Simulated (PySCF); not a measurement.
H$_{6}$BN, triplet, at the geometry of the source list (a higher spin typed on purpose: for a closed-shell molecule this is an excited state). Base run: PySCF with DF-CAMB3LYP/cc-pVDZ.

Here is a job for PySCF.
```python
from pyscf import gto, scf, dft

mol = gto.Mole()
mol.atom = '''
    B    -0.82450000    0.10850000   -0.01790000
    N     0.82090000   -0.11000000    0.01830000
    H    -1.22580000   -0.63090000   -0.85970000
    H    -0.98570000    1.25740000   -0.28830000
    H    -1.20760000   -0.17230000    1.07380000
    H     1.01810000   -1.06680000    0.28750000
    H     1.21580000    0.53540000    0.69280000
    H     1.18890000    0.07880000   -0.90660000
'''
mol.basis = 'cc-pvdz'
mol.spin = 2
mol.verbose = 4
mol.build()

mf = dft.UKS(mol)
mf.xc = 'camb3lyp'
mf = mf.density_fit(auxbasis='def2-universal-jkfit')
mf.kernel()
```

Variants of this job, named by their change:

```json
[
 {"change": "base", "basis functions": "58", "E (Eh)": "-82.87690", "HOMO (eV)": "-1.97", "dipole (D)": "1.20", "core-seconds (rough)": "10"},
 {"change": "basis = STO-3G", "basis functions": "16", "E (Eh)": "-81.62789", "HOMO (eV)": "5.50", "dipole (D)": "2.35", "core-seconds (rough)": "4"},
 {"change": "basis = 6-31G", "basis functions": "30", "E (Eh)": "-82.83608", "HOMO (eV)": "-1.39", "dipole (D)": "1.09", "core-seconds (rough)": "7"},
 {"change": "basis = pcseg-0", "basis functions": "30", "E (Eh)": "-82.65099", "HOMO (eV)": "-1.80", "dipole (D)": "1.19", "core-seconds (rough)": "6"},
 {"change": "basis = 6-31G*", "basis functions": "40", "E (Eh)": "-82.85207", "HOMO (eV)": "-1.35", "dipole (D)": "1.10", "core-seconds (rough)": "7"},
 {"change": "basis = pcseg-1", "basis functions": "58", "E (Eh)": "-82.87078", "HOMO (eV)": "-2.31", "dipole (D)": "1.44", "core-seconds (rough)": "10"},
 {"change": "basis = 6-31G**", "basis functions": "58", "E (Eh)": "-82.86481", "HOMO (eV)": "-1.36", "dipole (D)": "1.07", "core-seconds (rough)": "10"},
 {"change": "basis = def2-SVP", "basis functions": "58", "E (Eh)": "-82.81329", "HOMO (eV)": "-1.95", "dipole (D)": "1.32", "core-seconds (rough)": "10"},
 {"change": "basis = 6-311G**", "basis functions": "72", "E (Eh)": "-82.91630", "HOMO (eV)": "-2.34", "dipole (D)": "1.60", "core-seconds (rough)": "10"},
 {"change": "basis = aug-pcseg-1", "basis functions": "100", "E (Eh)": "-82.90365", "HOMO (eV)": "-3.31", "dipole (D)": "3.22", "core-seconds (rough)": "20"},
 {"change": "basis = aug-cc-pVDZ", "basis functions": "100", "E (Eh)": "-82.92368", "HOMO (eV)": "-3.32", "dipole (D)": "3.19", "core-seconds (rough)": "20"},
 {"change": "basis = cc-pVTZ", "basis functions": "144", "E (Eh)": "-82.93012", "HOMO (eV)": "-2.52", "dipole (D)": "1.64", "core-seconds (rough)": "20"},
 {"change": "basis = def2-TZVPP", "basis functions": "146", "E (Eh)": "-82.93754", "HOMO (eV)": "-2.68", "dipole (D)": "1.39", "core-seconds (rough)": "20"}
]
```

Totals compare only among sets that treat the same electrons; sets with core potentials leave the core out.

Open shells are given as the SCF converged; they aren't shown to be the lowest states, and a large step between rows can be another state.
